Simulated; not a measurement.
Program: an electronic-structure code. Geometries: PBE0-D4/def2-TZVP. ΔE: electronic, gas phase. CCSD(T)/CBS is the MP2 limit (def2-TZVPP, def2-QZVPP) plus CCSD(T) − MP2 in def2-TZVPP, frozen cores. This one scheme is used for every species. Functionals use def2-TZVPP. B3LYP here is the variant with VWN-RPA as its local correlation; programs differ in this. Each species was taken in one conformer, which may not be the lowest. Close contacts that the SMILES don't draw, and that count in the energies: Cl···B 2.22 Å in `B[SiH2]CCl`.

`S[SiH2][SiH2]CCl` + `BOC` → `CO[SiH2]S` + `B[SiH2]CCl`  (redistribution)

CCSD(T)/CBS gives +18.3 kcal/mol.

Q: Another level gave +18.9 kcal/mol. Which?
A. B3LYP-D4/def2-TZVPP
B. PBE0-D4/def2-TZVPP
C. HF/def2-TZVPP
D. ωB97M-V/def2-TZVPP

A: B. PBE0-D4 18.9, B3LYP-D4 20.3, ωB97M-V 17.3, HF/def2-TZVPP 22.8 kcal/mol.

Largest T1 diagnostic among the species: 0.014.

In def2-TZVPP, CCSD(T) changes the Hartree–Fock value by −4.3 kcal/mol (the triples alone add −0.6 kcal/mol) and MP2 changes it by −5.5 kcal/mol.

CCSD(T)/CBS has its own doubt, a few kJ/mol and more with outer-core shells, so smaller differences from it don't rank the levels.

Wall-clock times of runs on species here: CCSD(T)/def2-TZVPP single point (4 runs), 2 s to 3.5 min each. They ran on 2 to 4 threads of various AMD EPYC and Arm Neoverse processors, plus one NVIDIA H100 GPU for one of the runs. Shared hosts and GPUs; development build.
